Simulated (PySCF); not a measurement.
silylmethoxysilane (CH₈OSi₂), SMILES [SiH3]CO[SiH3].

Coordinates come from a B3LYP-D3(BJ)/def2-SVP optimisation. The values are those of a single conformer.

Two levels are set side by side: TDDFT-PBE/def2-SVPD (PySCF) and TDDFT-LC-ωPBE/def2-SVPD (PySCF). Vertical, same geometry. The lowest singlet is HOMO→LUMO 99 % with PBE and HOMO→LUMO 59 %, HOMO→LUMO+1 22 % with the other functional; states are paired by order. Differences are taken from unrounded values.

```csv
quantity,TDDFT-LC-ωPBE,TDDFT-PBE,TDDFT-PBE minus TDDFT-LC-ωPBE
lowest singlet excitation (eV),7.02,5.53,-1.48
lowest triplet excitation (TDA) (eV),6.57,5.29,-1.28
first bright state (f over 0.05) (eV),8.31,6.70,-1.61
its oscillator strength,0.07,0.07,0.00
```

A lower first singlet is the usual sign of a functional without exact exchange. Differences between two approximate levels are no errors against the true value.

Rough cost on one machine, each run with all the roots and properties that it gave: TDDFT-LC-ωPBE against TDDFT-PBE about 7 times.
